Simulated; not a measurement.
Reactions of BrGaH$_{4}$O$_{2}$Si (`[OH][Ga]([Br])[O][SiH3]`).

Program: an electronic-structure code. Geometries: PBE0-D4/def2-TZVP. ΔE: electronic, gas phase. CCSD(T)/CBS adds triple-zeta CCSD(T) − MP2 to the extrapolated MP2 energy (def2 sets, frozen cores). DFT in def2-TZVPP. B3LYP here is the variant with VWN-RPA as its local correlation; programs differ in this. def2 core potentials past Kr. For Br, Ga, Hf, I, In outer-core shells are correlated without core-valence functions, which leaves a few kJ/mol of doubt a bond. Scalar relativity is left out up to krypton. Each species was taken in one conformer, which may not be the lowest.

```csv
reaction,B3LYP-D4 (kJ/mol),CCSD(T)/CBS(def2) (kJ/mol)
`[OH][Ga]([Br])[O][SiH3]` + `C[O][Al]([Cl])[Cl]` → `C[O][Ga]([OH])[Br]` + `[SiH3][O][Al]([Cl])[Cl]`,-8,-9
`[OH][Ga]([Br])[O][SiH3]` + `O[SiH](F)[SiH2]S` → `[OH][Ga]([SH])[O][SiH3]` + `O[SiH](F)[SiH2]Br`,2,-1
`[OH][Ga]([Br])[O][SiH3]` + `N[SiH](O)Cl` → `N[SiH](Cl)O[SiH3]` + `[OH][Ga]([OH])[Br]`,-6,-4
`[OH][Ga]([Br])[O][SiH3]` + `O[SiH2][SiH2]O` → `O[SiH2][SiH2]O[SiH3]` + `[OH][Ga]([OH])[Br]`,-6,-4
`[OH][Ga]([Br])[O][SiH3]` + `CC1=NCO1` → `[SiH3]C1=NCO1` + `C[O][Ga]([OH])[Br]`,196,202
`[OH][Ga]([Br])[O][SiH3]` + `C[SiH2]BO` → `C[SiH2]BO[SiH3]` + `[OH][Ga]([OH])[Br]`,19,19
`[OH][Ga]([Br])[O][SiH3]` + `[OH][InH2]` → `[SiH3][O][InH2]` + `[OH][Ga]([OH])[Br]`,-6,-8
`[OH][Ga]([Br])[O][SiH3]` + `OC(O)[SiH3]` → `OC([SiH3])O[SiH3]` + `[OH][Ga]([OH])[Br]`,14,15
`[OH][Ga]([Br])[O][SiH3]` + `BrCI` → `[OH][Ga]([Br])[Br]` + `[SiH3]OCI`,-47,-36
`[OH][Ga]([Br])[O][SiH3]` + `C[O][Hf]([Cl])([Cl])[Cl]` → `[SiH3][O][Hf]([Cl])([Cl])[Cl]` + `C[O][Ga]([OH])[Br]`,7,6
```

Largest T1 diagnostic: 0.017, for `[OH][InH2]`.

Wall-clock times of runs on species here (5 to 14 atoms): PBE0-D4/def2-TZVPP single point (25 runs), 0.9 to 13 s each on 2 to 4 threads, plus one NVIDIA H100 GPU for 2 of the runs; PBE0-D4/def2-TZVP vibrational analysis (19 runs), 24 s to 9.2 min each on 2 to 4 threads, plus one NVIDIA H100 GPU for 5 of the runs. They ran on various AMD EPYC and Arm Neoverse processors (where recorded). Some hosts and some GPUs were shared, and the program was a development build.
